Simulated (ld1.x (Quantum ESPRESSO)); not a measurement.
PBE PAW dataset for iron (Fe), fully relativistic all-electron reference.

ld1.x (Quantum ESPRESSO) 7.5 input, shortened:

```
&input
   title='Fe', zed=26., rel=2, dft='PBE', iswitch=3,
   config='[Ar] 3d6 4s2 4p0', rel_dist='average'
 /
 &inputp
   pseudotype=3, lpaw=.true., tm=.true., lloc=-1, rcloc=0.95,
   nlcc=.true., new_core_ps=.true., rcore=0.75,
   which_augfun='PSQ', rmatch_augfun_nc=.true.
 /
6
3S  1  0   2.00   0.00  1.10  1.15  0.0
4S  2  0   2.00   0.00  1.10  1.15  0.0
3P  2  1   6.00   0.00  1.20  1.40  0.0
4P  3  1   0.00   0.00  1.20  1.40  0.0
3D  3  2   6.00   0.00  1.30  1.60  0.0
3D  3  2   0.00   1.15  1.30  1.60  0.0
 &test
   configts(1)='3s2 3p6 3d6 4s2 4p0'
 /
```

Open shells are filled in proportion to 2j + 1 (rel_dist='average').

All-electron outer shells of the reference configuration (PBE, scalar-relativistic, ld1.x):

| shell | level (eV) | outermost node (bohr) | outermost maximum (bohr) |
| --- | --- | --- | --- |
| 2s | -819.73 | 0.08 | 0.22 |
| 2p | -698.45 | – | 0.18 |
| 3s | -94.02 | 0.33 | 0.70 |
| 3p | -60.04 | 0.30 | 0.72 |
| 3d | -7.50 | – | 0.71 |
| 4s | -5.29 | 1.00 | 2.41 |
| 4p | -1.33 | 1.10 | 3.33 |

Q: Does the generator finish with these settings?

A: Yes, a potential is produced and its reference levels are reproduced.

Q: Tests: 3s2 3p6 3d6 4s1 4p0; 3s2 3p6 3d6 4s0 4p0; 3s2 3p6 3d5 4s0 4p0; 3s2 3p6 3d5 4s2 4p0; 3s2 3p6 3d7 4s1 4p0; 3s2 3p6 3d6 4s1.5 4p0; 3s1 3p6 3d6 4s2 4p0. Which has the largest error in its energy relative to the reference configuration, and how large is it?

A: 3s2 3p6 3d5 4s0 4p0, with +26 meV (all-electron minus pseudo) on +59.15 eV.

The ghost test of this file was not conclusive.

Run time: the run behind this needed 2 s of wall time on one thread (processor not recorded).
